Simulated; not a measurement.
An input meant for Li₂F₂⁺, that is (LiF)2 ring with one electron fewer (charge 1, doublet; with a point charge).

```yaml
crystal:
  periodic: [false, false, false]
  atoms:
    - {symbol: Li, position_ang: [0.712348, 0.624634, 0.597454]}
    - {symbol: F, position_ang: [0.177736, 0.786491, -1.034020]}
    - {symbol: Li, position_ang: [-0.712333, -0.624633, -0.597462]}
    - {symbol: F, position_ang: [-0.177741, -0.786493, 1.034028]}
basis:
  gaussian: {orbitals: def2-SVPD, point_charges: [{charge: 2.00, position_ang: [3.847, 0.259, 0.722]}]}
total_charge: 1
magnetization: {spin_polarized: true, initial_magnetization: 1}
hamiltonian: {xc: {name: HF}}
correlation: {active_space: {window: {electrons: 6, orbitals: 2}}}
```

```sh
$ dft run in.yaml --threads 4 --pin off --events-out ev --progress --plain --max-ram 3916MiB
```

It prints (some lines left out):

```
Error: invalid value for `correlation.active_space`: it starts from restricted Hartree–Fock orbitals; set hamiltonian.xc: hf without magnetization.spin_polarized
```

Timing: the run behind this (4 atoms in its input) lasted 0.05 s of wall time on 4 threads of Arm Neoverse V2. The host was shared, so the time is rough. The program was a development build.
